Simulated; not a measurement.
Values are calculated unless marked as measured or tabulated.
Correlation energies from several functionals, in hartree. Species: Ce4+ [Xe]; Ag [Kr] 4d10 5s1; Og [Rn] 5f14 6d10 7s2 7p6; Te4+ [Kr] 4d10 5s2; In2+ [Kr] 4d10 5s1. Level of theory: non-relativistic Kohn-Sham, exchange-only PBE, spin-polarised, spherical densities, point nucleus (a radial shooting solver on a logarithmic mesh with Libxc functionals). Every spin shell is full or empty, so the densities are truly spherical. Functionals are evaluated on that one density, not self-consistently.

[
 {"functional": "PW92", "Ce4+": "-5.4011", "Ag": "-4.4384", "Og": "-12.883", "Te4+": "-4.7775", "In2+": "-4.5645"},
 {"functional": "VWN5", "Ce4+": "-5.4240", "Ag": "-4.4580", "Og": "-12.931", "Te4+": "-4.7984", "In2+": "-4.5849"},
 {"functional": "Wigner", "Ce4+": "-2.9143", "Ag": "-2.4902", "Og": "-6.4035", "Te4+": "-2.5930", "In2+": "-2.5103"},
 {"functional": "Chachiyo", "Ce4+": "-5.3349", "Ag": "-4.3782", "Og": "-12.758", "Te4+": "-4.7178", "In2+": "-4.5047"},
 {"functional": "PBEsol", "Ce4+": "-3.4145", "Ag": "-2.7970", "Og": "-8.7193", "Te4+": "-2.9914", "In2+": "-2.8712"},
 {"functional": "LYP", "Ce4+": "-2.8305", "Ag": "-2.3630", "Og": "-6.5790", "Te4+": "-2.5128", "In2+": "-2.4145"},
 {"functional": "P86", "Ce4+": "-3.4316", "Ag": "-2.7987", "Og": "-8.7810", "Te4+": "-2.9993", "In2+": "-2.8722"},
 {"functional": "AM05", "Ce4+": "-5.0442", "Ag": "-4.1298", "Og": "-12.232", "Te4+": "-4.4548", "In2+": "-4.2533"},
 {"functional": "OP (B88)", "Ce4+": "-2.7613", "Ag": "-2.2922", "Og": "-6.4952", "Te4+": "-2.4453", "In2+": "-2.3496"},
 {"functional": "TPSS", "Ce4+": "-3.0245", "Ag": "-2.4703", "Og": "-7.8486", "Te4+": "-2.6467", "In2+": "-2.5392"},
 {"functional": "revTPSS", "Ce4+": "-3.0567", "Ag": "-2.5013", "Og": "-7.9033", "Te4+": "-2.6755", "In2+": "-2.5679"},
 {"functional": "SCAN", "Ce4+": "-3.0143", "Ag": "-2.4737", "Og": "-7.9046", "Te4+": "-2.6389", "In2+": "-2.5294"},
 {"functional": "r2SCAN", "Ce4+": "-3.0341", "Ag": "-2.4877", "Og": "-7.9088", "Te4+": "-2.6543", "In2+": "-2.5432"},
 {"functional": "B95", "Ce4+": "-3.7459", "Ag": "-2.9923", "Og": "-9.8508", "Te4+": "-3.2644", "In2+": "-3.0974"},
 {"functional": "Tao-Mo", "Ce4+": "-2.9273", "Ag": "-2.3831", "Og": "-7.7178", "Te4+": "-2.5584", "In2+": "-2.4526"}
]

Cost: 5 timed runs behind this took 0.3 to 0.5 s of wall time each (median 0.32 s), on one thread (processor not recorded).
